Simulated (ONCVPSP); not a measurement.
# Pseudopotential generation for Pa (Z = 91): ONCV, LDA (Perdew-Wang 92), scalar-relativistic.

```
Element                 : Pa (Z = 91)
Generator               : ONCVPSP 4.0.1
Type                    : optimised norm-conserving Vanderbilt (ONCV)
Functional              : LDA (Perdew-Wang 92)
Relativity              : scalar-relativistic
Frozen core             : [Xe] 4f14 5d10
Valence charge          : 13
Reference configuration : 5f2 6s2 6p6 6d2 7s1
Partial waves           : 6s+7s: rc 2.10 bohr, ncon 4, nbas 9, qcut 4.9 1/bohr, 2 projectors; 6p: rc 2.05 bohr, ncon 3, nbas 7, qcut 4.2 1/bohr, 2 projectors, debl 0.8 Ha; 6d: rc 4.00 bohr, ncon 4, nbas 9, qcut 4.5 1/bohr, 2 projectors, debl 3.5 Ha; 5f: rc 1.70 bohr, ncon 5, nbas 10, qcut 10.3 1/bohr, local
Local potential         : the f channel
Core correction         : Teter function, fcfact 2.5, rcfact 1.65
```

(1) Estimate the cutoffs (Ha) at which the residual kinetic energy of the hardest occupied pseudo-wave falls to 1 and 0.1 mHa per electron.

(2) Does the potential have ghost states?

(3) Which valence shell sets the plane-wave cutoff?

(4) Tests: 5f2 6s2 6p6 6d1 7s2; 5f2 6s2 6p6 6d1 7s1; 5f2 6s2 6p6 6d1 7s0; 5f2 6s2 6p6 6d1 7s0 7p2. Which has the largest error in its energy relative to the reference configuration, and how large is it?

Answers

(1) 41 Ha and 46 Ha.

(2) Ghosts flagged at negative energy: s at -163.0 eV, p at -11.5 eV; GHOST(+) flagged for d at 93.6 eV. A true bound ghost makes a file unfit for plane-wave use.

(3) 5f: 41 Ha for 1 mHa per electron, against 10 Ha for 6s.

(4) 5f2 6s2 6p6 6d1 7s0, with -8.7 meV (all-electron minus pseudo) on +17.02 eV.

Cost: the ONCVPSP run behind this needed 6.4 s on one thread (processor not recorded).
